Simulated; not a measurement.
Reactions of CH8AlNSi2, SMILES `[AlH2][SiH]1C[SiH2]N1`.

Program: an electronic-structure code. Geometries: PBE0-D4/def2-TZVP. ΔE: electronic, gas phase. CBS: MP2 limit from def2 TZ/QZ plus the TZ coupled-cluster correction, frozen cores. This one scheme is used for every species. Double bonds are as drawn, so ΔE can hold a change between cis and trans. Functionals use def2-TZVPP. One conformer a species, not always the lowest.

```json
{"reaction": "`[AlH2][SiH]1C[SiH2]N1` + `[AlH2][SH]` → `[AlH2][S][AlH2]` + `C1[SiH2]N[SiH2]1`", "r2SCAN-D4 (kJ/mol)": "-135", "ωB97X-V (kJ/mol)": "-133", "CCSD/CBS(def2) (kJ/mol)": "-137", "PBE-D4 (kJ/mol)": "-119"}
{"reaction": "`[AlH2][SiH]1C[SiH2]N1` + `C[CH2][AlH][SiH3]` → `C[CH]([AlH2])[AlH][SiH3]` + `C1[SiH2]N[SiH2]1`", "r2SCAN-D4 (kJ/mol)": "-23", "ωB97X-V (kJ/mol)": "-21", "CCSD/CBS(def2) (kJ/mol)": "-23", "PBE-D4 (kJ/mol)": "-13"}
{"reaction": "`[AlH2][SiH]1C[SiH2]N1` + `O/C=C\\Cl` → `O/[C]([AlH2])=C\\Cl` + `C1[SiH2]N[SiH2]1`", "r2SCAN-D4 (kJ/mol)": "-25", "ωB97X-V (kJ/mol)": "-24", "CCSD/CBS(def2) (kJ/mol)": "-25", "PBE-D4 (kJ/mol)": "-15"}
{"reaction": "`[AlH2][SiH]1C[SiH2]N1` + `[CH2]1[NH][AlH]1` → `[AlH2][N]1[CH2][AlH]1` + `C1[SiH2]N[SiH2]1`", "r2SCAN-D4 (kJ/mol)": "-118", "ωB97X-V (kJ/mol)": "-117", "CCSD/CBS(def2) (kJ/mol)": "-120", "PBE-D4 (kJ/mol)": "-100"}
{"reaction": "`[AlH2][SiH]1C[SiH2]N1` + `C=CS` → `C=[C]([AlH2])S` + `C1[SiH2]N[SiH2]1`", "r2SCAN-D4 (kJ/mol)": "-28", "ωB97X-V (kJ/mol)": "-28", "CCSD/CBS(def2) (kJ/mol)": "-30", "PBE-D4 (kJ/mol)": "-17"}
{"reaction": "`[AlH2][SiH]1C[SiH2]N1` + `C=C[SiH2]S` → `C=C[SiH2][S][AlH2]` + `C1[SiH2]N[SiH2]1`", "r2SCAN-D4 (kJ/mol)": "-139", "ωB97X-V (kJ/mol)": "-136", "CCSD/CBS(def2) (kJ/mol)": "-139", "PBE-D4 (kJ/mol)": "-125"}
```

(1) Give the CCSD(T)/CBS values in the same order. (Best estimate.)

Largest T1 diagnostic: 0.015, for `[CH2]1[NH][AlH]1`.

Results:

(1) The calculation gave: -137, -24, -26, -120, -31, -140 kJ/mol.

Wall times of runs on species here (5 to 15 atoms): PBE-D4/def2-TZVPP single point (14 runs), 0.7 to 6.5 s each; PBE0-D4/def2-TZVPP single point (14 runs), 0.75 to 7.5 s each; r2SCAN-D4/def2-TZVPP single point (14 runs), 1.1 to 11 s each; PBE0-D4/def2-TZVP relaxation (14 runs), 4.5 s to 2.7 min each; CCSD(T)/def2-TZVPP single point (14 runs), 5.5 s to 23 min each; PBE0-D4/def2-TZVP vibrational analysis (9 runs), 20 s to 3.6 min each. They ran on 2 to 4 threads of various Arm Neoverse and Intel Xeon processors (where recorded). Some hosts were shared, and the program was a development build.
